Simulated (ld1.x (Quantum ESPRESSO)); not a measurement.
Results of a calculation; reference values are marked as such.
Pseudopotentials across the periodic table

Generated with ld1.x 7.5 (TM, RRKJ, ultrasoft, PAW), atompaw 4.2 or ONCVPSP 4.0.1. The cutoff is in Ry: for ld1.x and atompaw files where the sum of valence levels is converged to 10 mRy in a Bessel basis, for ONCV files where the hardest occupied wave has 1 mHa per electron of residual kinetic energy. The error is the largest all-electron minus pseudo excitation energy over each file’s own four to seven test configurations (ionisations up to +4, promotions, holes and added fractions of an electron), all of which were solved. The labels leave out finer settings (local radius, basis sizes, second energies), which also bear on the numbers. Spin-polarised tests are not counted. The rows are a selection from randomly drawn settings: files with unsolved tests, undetermined cutoffs or missed reference levels are left out.

A true bound ghost makes a file unfit for plane-wave use even where its test errors are small: the radial tests pick states by their node count and pass the ghost by.

```csv
element,potential,cutoff (Ry),largest error (meV),bound ghosts
Mg,"RRKJ, PBE, non-relativistic, rc 1.85/1.05 (sp), local s, core correction no, reference 2p6 3s1.5 3p0",120,-1221,none
Ru,"TM, PBEsol, scalar-relativistic, rc 2.35/1.90/2.05 (spd), local smoothed, core correction yes, reference 4p6 4d7 5s1 5p0",45,-172,s
Fm,"TM, LDA (PZ), scalar-relativistic, rc 2.30/1.40/3.50/1.50 (spdf), local s, core correction no, reference 5f12 6p6 6d0 7s2 7p0",140,-487,none
```

Task: Fill in the row for Rn: TM, PBE, scalar-relativistic, rc 1.45/2.20/1.55 (spd), local p, core correction yes, reference 5d10 6s2 6p6.

Result: cutoff 70 Ry, largest error -293 meV, bound ghosts: none.

Task: Fill in the row for I: TM, PBE, non-relativistic, rc 1.80/2.20/1.20 (spd), local s, core correction no, reference 4d10 5s2 5p5.

Result: cutoff 120 Ry, largest error +66 meV, bound ghosts: none.

Task: Fill in the row for S: TM, PBE, scalar-relativistic, rc 1.50/1.45 (sp), local smoothed, core correction yes, reference 3s2 3p4.

Result: cutoff 35 Ry, largest error +178 meV, bound ghosts: none.

Time and hardware: 6 timed runs behind this took 1.5 to 4.4 s of wall time each (median 1.7 s), on one thread (processor not recorded).
